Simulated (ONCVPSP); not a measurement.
# Transferability test, ONCV potential for Cm

- Element: Cm
- Generator: ONCVPSP 4.0.1
- Type: optimised norm-conserving Vanderbilt (ONCV)
- Functional: PBE
- Relativity: scalar-relativistic
- Frozen core: [Xe] 4f14 5d10
- Valence charge: 18
- Reference configuration: 5f7 6s2 6p6 6d1 7s1.5 (charge +0.5)
- Partial waves: 6s+7s: rc 2.15 bohr, ncon 4, nbas 7, qcut 5.4 1/bohr, 2 projectors; 6p: rc 2.10 bohr, ncon 4, nbas 8, qcut 8 1/bohr, 2 projectors, debl 1.8 Ha; 6d: rc 4.00 bohr, ncon 4, nbas 9, qcut 4 1/bohr, 1 projector; 5f: rc 1.10 bohr, ncon 3, nbas 6, qcut 11.8 1/bohr, 1 projector
- Local potential: polynomial inside 1.00 bohr (lpopt 5, dvloc0 -1 Ha)
- Core correction: Teter function fitted to the true core (icmod 2), fcfact 0.7

Energies are relative to the spin-unpolarised reference configuration 5f7 6s2 6p6 6d1 7s1.5; without spin polarisation the order of configurations can differ from experiment.

```
valence configuration  charge  ΔE all-electron (eV)  error AE − PS (meV)
  5f7 6s2 6p6 6d1 7s1      +1                 4.242                 -2.9
  5f7 6s2 6p5 6d1 7s2      +1                27.690                  -71
```

(1) What are ΔE and the potential's error for 5f7 6s2 6p6 6d1 7s2?

(2) What are ΔE and the potential's error for 5f7 6s2 6p6 6d1 7s0?

Levels in the configuration 5f7 6s2 6p6 6d1 7s0:

```tsv
level	all-electron (eV)	pseudo (eV)
5f	-20.657	-20.708
6s	-69.968	-70.005
6p	-39.802	-39.813
6d	-14.524	-14.514
```

Note: ghosts flagged at negative energy: s at -382.8 eV, p at -187.3 eV, d at -68.2 eV; no localised positive-energy state flagged. A true bound ghost makes a file unfit for plane-wave use.

Answers

(1) ΔE = -2.900 eV all-electron; the error (AE − PS) is +1.5 meV.

(2) ΔE = 17.073 eV all-electron; the error (AE − PS) is -16 meV.

Cost: the ONCVPSP run behind this needed 4.2 s (wall time) on one thread (processor not recorded).
